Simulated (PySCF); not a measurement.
An unknown is described by computed data only.

Elements present: B, C, H and P. Monoisotopic mass: 126.0770 u.

| Property | Result |
| --- | --- |
| Rotational structure | rotational constants A, B, C: 2.622, 1.262, 1.057 GHz [PBE0-D3(BJ)/def2-SVP] |
| 13C NMR | chemical shifts (computed TMS as zero) by class: 138.5 (1 C), 131.0 (1 C), 37.8 (1 C), 21.9 (1 C), 13.5 (2 C) ppm [GIAO B97-2/pcSseg-1] |
| UV, strongest line | among the 10 lowest singlet transitions: S5 at 5.85 eV (212 nm, f = 0.111) [TDDFT B3LYP/def2-SVPD] |
| Triplet | lowest triplet excitation (Tamm–Dancoff): 3.18 eV [TDA B3LYP/def2-SVPD] |
| UV, first state | lowest singlet excitation: 4.05 eV (306 nm, f = 0.053) [TDDFT B3LYP/def2-SVPD] |
| Dipole | 1.46 D [B3LYP/def2-SVPD] |
| Polarisability | 112.9 au [B3LYP/def2-SVPD] |
| 1H NMR | chemical shifts (computed TMS as zero) by class: 6.32 (1 H), 5.97 (1 H), 2.34 (2 H), 2.07 (2 H), 0.99 (6 H) ppm [GIAO B97-2/pcSseg-1] |

Electronic properties: PySCF, gas phase, density fitting. Levels stand in brackets. Isolated species at its PBE0-D3(BJ)/def2-SVP geometry (one conformer only). NMR values are class means; diastereotopic atoms form classes of their own.

Question: Which formula fits the mass and the elements?

Answer: C6H12BP (calculated 126.0770). No other formula that holds each of these elements comes within 0.0003 u with a fitting electron parity and a possible valence count.

Question: Give a SMILES that accounts for the data.

Answer: Numbering: `[CH3:1][B:2]([CH3:3])[P:4]1[CH:5]=[CH:6][CH2:7][CH2:8]1`. 6 carbons fall into 5 classes; from least to most shielded: alkene CH carbon [C6] (138.5 ppm), alkene CH carbon [C5] (131.0 ppm), allylic carbon [C7] (37.8 ppm), ring sp3 carbon bound to phosphorus [C8] (21.9 ppm), chain sp3 carbon bound to boron [C1/C3] (13.5 ppm, 2 C). Hydrogen classes from least to most shielded: 1 H on an alkene CH carbon, C5 (6.32 ppm), 1 H on an alkene CH carbon, C6 (5.97 ppm), 2 H on an allylic carbon, C7 (2.34 ppm), 2 H on an sp3 carbon bound to phosphorus, C8 (2.07 ppm), 6 H on 2 like atoms (sp3 carbon bound to boron), C1/C3 (0.99 ppm, a mean of values up to 0.9 ppm apart in this geometry). S1 is mainly HOMO→LUMO (weight 0.97); the largest Löwdin shares of the orbital it empties are 0.40 on the three-coordinate phosphorus, 0.13 on the three-coordinate boron and 0.13 on each of 2 atoms of one kind (alkene CH carbon), of the orbital it fills 0.39 on the three-coordinate boron, 0.19 on the three-coordinate phosphorus, 0.11 on an sp3 carbon bound to boron and 0.10 on an sp3 carbon bound to boron. The optimised geometry has point group C1 and is an asymmetric top. Structure: `CB(C)P1C=CCC1`. Computed isomers that give other values at the same levels: `[BH3-][P+]1(C)C=CCC=C1` (smallest rotational constant: 1.239 GHz; this holds for the one conformer computed); `[BH3-][P+]1(CC#C)CCC1` (rotational constant A: 2.382 GHz; this holds for the one conformer computed); `[BH3-][P+]1(C#CC)CCC1` (rotational constant A: 2.483 GHz; this holds for the one conformer computed). The assignments are read from this structure; whether some other isomer fits the data as well wasn't checked.

Wall-clock times with 20 atoms in the input: B97-2/pcSseg-1 NMR shielding, 31 s; TDDFT B3LYP/def2-SVPD, 2.4 min; PBE0-D3(BJ)/def2-SVP geometry optimisation (4 runs), 2.1 to 5.1 min each. They ran on one thread of various Arm Neoverse processors. The times give a sense of scale, and aren't a controlled comparison. The hosts were shared, so the times are rough.
